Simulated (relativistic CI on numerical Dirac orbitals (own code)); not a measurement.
## Slater and spin-orbit integrals, Es⁷⁴⁺

Method of calculation: Dirac-Coulomb-Breit CI, orbitals from a KLI potential per configuration, model QED, unscaled Slater integrals (own radial code, finite nucleus).

Slater integrals F^k, G^k are unscaled and averaged over j, outside the closed core [Ne]; ζ comes from projecting the Hamiltonian with its Breit term on Σ l·s of the shell.

- 3s2 3p6 3d7: F^2(3d,3d) = 851100, F^4(3d,3d) = 549520, ζ(3d) = 885900 cm⁻¹; <r>(3d) = 0.1198, <r^2>(3d) = 0.01664 (bohr units).
- 3s2 3p5 3d8: ζ(3p) = 7.5129e+06, F^2(3d,3d) = 850380, F^4(3d,3d) = 549030, F^2(3p,3d) = 743380, G^1(3p,3d) = 794230, G^3(3p,3d) = 527390, ζ(3d) = 881420 cm⁻¹; <r>(3p) = 0.1308, <r^2>(3p) = 0.02002, <r>(3d) = 0.1199, <r^2>(3d) = 0.01666 (bohr units).
- 3s2 3p4 3d9: F^2(3p,3p) = 729850, ζ(3p) = 7.5123e+06, F^2(3p,3d) = 743050, G^1(3p,3d) = 794290, G^3(3p,3d) = 527300, ζ(3d) = 876940 cm⁻¹; <r>(3p) = 0.1309, <r^2>(3p) = 0.02003, <r>(3d) = 0.12, <r^2>(3d) = 0.01669 (bohr units).

Q: Give the Racah parameters of the d shell in 3s2 3p6 3d7.

A: B = F²/49 − 5F⁴/441 = 11139 cm⁻¹ and C = 35F⁴/441 = 43613 cm⁻¹.

Averages of the first 10 configurations, taken without configuration mixing, which lowers the lowest level and can move excited configurations by several eV; other configurations of the list can lie among them:

```csv
Configuration,Parity,States,Average energy above the lowest level (eV)
3s2 3p6 3d7,even,120,347.6
3s2 3p5 3d8,odd,270,1508.8
3s2 3p4 3d9,even,150,2682.1
3s 3p6 3d8,even,90,2824.1
3p6 3d9,even,10,5316.9
3s 3p5 3d9,odd,120,3982.8
3s2 3p6 3d6 4s,even,420,3827.9
3s2 3p6 3d6 4p,odd,1260,4330.4
3s2 3p4 3d8 4s,even,1350,6136.7
3s2 3p6 3d6 4d,even,2100,4779.5
```

Run time: the run behind this took 1.6 s on one thread (processor not recorded).
